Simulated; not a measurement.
A nudged elastic band was laid between two geometries of BCl₂H₆NSi (11 atoms, charge 0, multiplicity 1).

Computed with an electronic-structure code, RKS B3LYP-D4/6-31G*.

```yaml
movable_images: 5
climbing_image: yes
spring: 5.0 eV/Å²
optimiser: quadratic models (default)
start_path: through a guess of the saddle point
force_threshold: 0.03 eV/Å
iteration_limit: 60
end_points: relaxed
```

Image 0:

```xyz
11
Properties=species:S:1:pos:R:3
B 0.037 -0.155 0.280
H 0.130 0.527 1.261
Cl 1.544 -0.043 -0.802
Cl -1.559 0.131 -0.624
N -0.022 -1.720 0.763
H 0.131 -2.302 -0.067
Si 1.150 -2.111 2.125
H 1.209 -3.589 2.220
H 2.457 -1.527 1.787
H 0.535 -1.525 3.333
H -0.986 -1.901 1.061
```

Image 6:

```xyz
11
Properties=species:S:1:pos:R:3
B 0.437 -0.653 -0.363
H -1.997 0.081 2.456
Cl 1.672 0.598 -0.089
Cl -0.733 -0.435 -1.682
N 0.400 -1.789 0.452
H -0.330 -2.460 0.232
Si 1.475 -2.202 1.799
H 1.001 -3.524 2.280
H 2.881 -2.302 1.342
H 1.374 -1.200 2.886
H -1.554 -0.329 2.024
```

Q: What changes between the two ends?

A: Bonds broken: B1–H2, N5–H11. Bonds formed: H2–H11. BCl2H6NSi becomes BCl2H4NSi + H2.

Q: Give the energies along the band, and the barrier.

A: It converged. The highest image is number 3 of 0 to 6, 1.94 eV above the first end and 2.05 eV above the last; the last end lies 0.10 eV below the first. A structure lower than the first end lies on the path between it and the top, so the climb from that side starts below the end, which may itself be a saddle point or a shallow side well. Neighbouring images differ by up to 1.9 eV, so the band resolves the path poorly. A vibrational analysis at the climbing image gives one clearly imaginary mode, 1493i cm⁻¹: a first-order saddle point. The orbitals stay closed-shell, which can raise the energy where a bond breaks towards radicals; this wasn't checked here.

| image | path coordinate (Å) | energy (eV) | B1–H2 (Å) | N5–H11 (Å) | H2–H11 (Å) |
| --- | --- | --- | --- | --- | --- |
| 0 | 0.00 | 0.00 | 1.20 | 1.03 | 2.68 |
| 1 | 1.44 | -0.01 | 1.20 | 1.02 | 2.61 |
| 2 | 2.88 | 0.05 | 1.19 | 1.02 | 2.32 |
| 3 | 4.32 | 1.94 | 1.38 | 1.40 | 1.00 |
| 4 | 5.27 | 0.22 | 2.33 | 2.22 | 0.74 |
| 5 | 6.22 | -0.09 | 3.15 | 2.90 | 0.74 |
| 6 | 7.17 | -0.10 | 3.80 | 2.90 | 0.74 |

Q: What is the geometry of the highest image?

A: 
```xyz
11
Properties=species:S:1:pos:R:3:forces:R:3
B -0.052 -0.317 0.194 0.00 0.00 0.00
H -0.985 0.282 1.010 0.00 0.00 0.00
Cl 1.437 0.702 0.397 0.00 0.00 0.00
Cl -0.836 -0.370 -1.440 0.00 0.00 0.00
N 0.014 -1.696 0.905 0.00 0.00 0.00
H -0.540 -2.403 0.427 0.00 0.00 0.00
Si 1.348 -2.301 1.909 0.00 0.00 0.00
H 0.907 -3.639 2.378 0.00 0.00 0.00
H 2.619 -2.434 1.159 0.00 0.00 0.00
H 1.527 -1.390 3.063 0.00 0.00 0.00
H -0.814 -0.648 1.334 0.00 0.00 0.00
```

Run time: 3.5 min on 2 threads of Intel(R) Xeon(R) 6975P-C (Granite Rapids) (shared host), peak memory 0.25 GiB.
